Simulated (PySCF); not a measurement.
Work out the structure from these simulated measurements.

Elements present: C, H, N and Si. Monoisotopic mass: 151.0125 u.

- Rotational structure: rotational constants A, B, C: 1.329, 1.101, 0.837 GHz [GFN2-xTB]
- NMR, other nuclei: isotropic shieldings of nuclei other than C and H, by class: 226 (1 N), 403 (1 Si), 458 (2 Si), 498 (1 Si) ppm [GIAO PBE0/pcSseg-1]
- 13C NMR: chemical shifts (computed TMS as zero) by class: 29.4 (1 C) ppm [GIAO PBE0/pcSseg-1]
- Dipole: 2.27 D [PBE0/pcSseg-1]
- 1H NMR: chemical shifts (computed TMS as zero) by class: 4.26 (2 H), 3.61 (6 H), 3.15 (1 H), 2.51 (2 H), 0.72 (2 H) ppm [GIAO PBE0/pcSseg-1]

Electronic properties: PySCF, gas phase, density fitting. Levels stand in brackets. One conformer (not necessarily the lowest) at the GFN2-xTB geometry, without solvent, vibrations or thermal averaging. Each NMR value is the plain mean over a class of atoms that symmetry, rotation or inversion makes alike.

Problem. Which formula fits the mass and the elements?

Solution. CH13NSi4 (calculated 151.0125). No other formula that holds each of these elements comes within 0.0003 u with a fitting electron parity and a possible valence count.

Problem. Give a SMILES that accounts for the data.

Solution. Numbering: `[NH2:1][CH2:2][SiH2:3][SiH:4]([SiH3:5])[SiH3:6]`. Its formula, CH13NSi4, gives 0 degrees of unsaturation, so no ring and no π bond. The one carbon: sp3 carbon bound to nitrogen [C2] (29.4 ppm). Hydrogen classes from least to most shielded: 2 H on an SiH2 silicon, Si3 (4.26 ppm), 6 H on 2 SiH3 silicons, Si5/Si6 (3.61 ppm), 1 H on an SiH silicon, Si4 (3.15 ppm), 2 H on an sp3 carbon bound to nitrogen, C2 (2.51 ppm, a mean of values up to 0.7 ppm apart in this geometry), 2 H on a primary amine nitrogen, N1 (0.72 ppm, a mean of values up to 1.0 ppm apart in this geometry). The other shieldings belong to: 226 ppm, primary amine nitrogen [N1]; 403 ppm, SiH2 silicon [Si3]; 458 ppm, SiH3 silicon [Si5/Si6]; 498 ppm, SiH silicon [Si4]. The optimised geometry has point group C1 and is an asymmetric top. Structure: `NC[SiH2][SiH]([SiH3])[SiH3]`. Computed isomers that give other values at the same levels: `[SiH3]C[SiH2]N([SiH3])[SiH3]` (13C chemical shifts (computed TMS as zero) by class: -9.6 (1 C) ppm); `C[SiH2][Si@H]([SiH3])N[SiH3]` (13C chemical shifts (computed TMS as zero) by class: -9.5 (1 C) ppm); `CN[Si@H]([SiH3])[SiH2][SiH3]` (13C chemical shifts (computed TMS as zero) by class: 35.8 (1 C) ppm). The assignments are read from this structure; whether some other isomer fits the data as well wasn't checked.

The values belong to the conformer `[NH2:1][CH2:2][SiH2:3][SiH:4]([SiH3:5])[SiH3:6]`: N1–C2–Si3–Si4 -39°, C2–Si3–Si4–Si5 -60°, H–N1–C2–Si3 170°, H–N1–C2–Si3 -72°.

Timing: 4 timed runs behind this (PBE0/pcSseg-1 NMR shielding; inputs of 19 atoms) took 23 to 58 s of wall time each, on one thread of AMD EPYC 9R45 or Arm Neoverse N1 (where recorded). Some hosts were shared, so the times are rough.
